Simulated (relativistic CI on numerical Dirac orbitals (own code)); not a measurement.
# Inner-shell lines of Ts95+

Method of calculation: Dirac-Coulomb-Breit CI, KLI orbitals optimised for each configuration, a model potential for QED, valence Slater integrals scaled by 0.9 (own radial code, finite nucleus).

Configuration list (outside the closed core 1s2 2p6 3s2 3p6): 2s2.3d4, 2s.3d4.4p. Levels of other configurations are missing.

The table holds the strongest lines. The upper levels have an inner-shell vacancy. Auger decay, open to those above the ionisation limit, is not computed, and radiative decays to configurations outside the model are missing too. Absolute energies can be off by a few tenths of a per cent, and at this charge the scaling can make term splittings too narrow, so close lines can change order. LS names give the leading component, which can be well under half, for lower levels too. Brackets number the levels in order of energy.

| λ (Å) | Upper | Lower | A (s⁻¹) | gA (s⁻¹) |
| --- | --- | --- | --- | --- |
| 0.283415 | 2s.3d4.4p 3G°_5 [39] | 2s2.3d4 1G_4 [3] | 1.45e+15 | 1.59e+16 |
| 0.283323 | 2s.3d4.4p 3I°_7 [56] | 2s2.3d4 1I_6 [10] | 1.45e+15 | 2.18e+16 |
| 0.283316 | 2s.3d4.4p 3H°_6 [57] | 2s2.3d4 3H_5 [9] | 1.26e+15 | 1.64e+16 |
| 0.283301 | 2s.3d4.4p 5F°_5 [53] | 2s2.3d4 3H_4 [7] | 1.24e+15 | 1.37e+16 |
| 0.283285 | 2s.3d4.4p 3H°_5 [66] | 2s2.3d4 3G_4 [12] | 1.32e+15 | 1.45e+16 |
| 0.283284 | 2s.3d4.4p 3G°_5 [91] | 2s2.3d4 3F_4 [17] | 1.45e+15 | 1.59e+16 |
| 0.283242 | 2s.3d4.4p 3F°_3 [99] | 2s2.3d4 1D_2 [18] | 1.45e+15 | 1.02e+16 |
| 0.283241 | 2s.3d4.4p 3G°_3 [92] | 2s2.3d4 3F_2 [16] | 1.44e+15 | 1.01e+16 |
| 0.283191 | 2s.3d4.4p 3H°_6 [111] | 2s2.3d4 3G_5 [23] | 9.67e+14 | 1.26e+16 |
| 0.283191 | 2s.3d4.4p 3I°_7 [109] | 2s2.3d4 3H_6 [22] | 1.45e+15 | 2.18e+16 |
| 0.283167 | 2s.3d4.4p 5F°_5 [107] | 2s2.3d4 5D_4 [20] | 1.30e+15 | 1.43e+16 |
| 0.283148 | 2s.3d4.4p 3G°_5 [135] | 2s2.3d4 1G_4 [28] | 1.44e+15 | 1.58e+16 |
| 0.28313 | 2s.3d4.4p 3F°_4 [122] | 2s2.3d4 3D_3 [26] | 1.28e+15 | 1.15e+16 |
| 0.283129 | 2s.3d4.4p 5D°_4 [112] | 2s2.3d4 5D_3 [21] | 1.14e+15 | 1.03e+16 |
| 0.283105 | 2s.3d4.4p 3D°_3 [97] | 2s2.3d4 3F_4 [17] | 1.45e+15 | 1.01e+16 |
| 0.283058 | 2s.3d4.4p 1H°_5 [83] | 2s2.3d4 1I_6 [10] | 1.14e+15 | 1.25e+16 |
| 0.283021 | 2s.3d4.4p 3G°_5 [183] | 2s2.3d4 3F_4 [32] | 1.46e+15 | 1.60e+16 |
| 0.28298 | 2s.3d4.4p 3D°_3 [185] | 2s2.3d4 3P_2 [33] | 1.46e+15 | 1.02e+16 |
| 0.282945 | 2s.3d4.4p 3F°_4 [129] | 2s2.3d4 3G_5 [23] | 1.22e+15 | 1.10e+16 |
| 0.282846 | 2s.3d4.4p 3D°_3 [187] | 2s2.3d4 3F_4 [32] | 1.46e+15 | 1.02e+16 |

Cost: the run behind this took 0.78 s of wall time on one thread (processor not recorded).
